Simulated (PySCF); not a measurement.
B(Cl)2(Me)(OH2) (CH5BCl2O), SMILES CB(Cl)Cl.O (of its parts, which are bonded in the computed structure), neutral, multiplicity 1. Atoms are numbered in the order given.

```xyz
10

B     -0.0857     0.3214     0.0000
Cl    -0.2414    -0.6874     1.5444
Cl    -0.2414    -0.6874    -1.5444
C     -0.8179     1.7163     0.0000
H     -0.5674     2.3090    -0.8946
H     -0.5674     2.3090     0.8946
H     -1.9089     1.5615     0.0000
O      1.5934     0.6252     0.0000
H      1.9204     0.1429    -0.7832
H      1.9204     0.1429     0.7832
```

The structure is a stationary point at B3LYP-D3(BJ)/def2-SVP. The structure was generated by enumeration; whether it is a known compound was not checked.

Calculation: TDDFT-PBE/def2-SVPD (PySCF).

Vertical excitations. Isolated molecule, no solvent. State labels are in the subgroup Cs.

| state | symmetry | energy (eV) | λ (nm) | f | main pairs |
|---|---|---|---|---|---|
| S1 | A" | 5.63 | 220 | 0.003 | HOMO→LUMO 100 % |
| S2 | A' | 5.80 | 214 | 0.033 | HOMO−1→LUMO 99 % |
| S3 | A" | 6.21 | 200 | 0.000 | HOMO−2→LUMO 99 % |
| S4 | A' | 6.56 | 189 | 0.084 | HOMO−3→LUMO 98 % |
| S5 | A' | 7.26 | 171 | 0.003 | HOMO→LUMO+1 99 % |
| S6 | A" | 7.37 | 168 | 0.036 | HOMO→LUMO+2 96 % |
| S7 | A" | 7.40 | 167 | 0.001 | HOMO−1→LUMO+1 97 % |
| S8 | A" | 7.47 | 166 | 0.012 | HOMO−4→LUMO 100 % |
| S9 | A' | 7.53 | 165 | 0.064 | HOMO−1→LUMO+2 96 % |
| S10 | A' | 7.64 | 162 | 0.006 | HOMO−5→LUMO 99 % |
| T1 | A" | 5.58 | 222 | 0 | HOMO→LUMO 100 % |
| T2 | A' | 5.70 | 218 | 0 | HOMO−1→LUMO 100 % |
| T3 | A" | 6.04 | 205 | 0 | HOMO−2→LUMO 100 % |
| T4 | A' | 6.31 | 197 | 0 | HOMO−3→LUMO 99 % |
Triplets are in the Tamm–Dancoff approximation, which puts them higher than full response would, so one can lie above its singlet here.
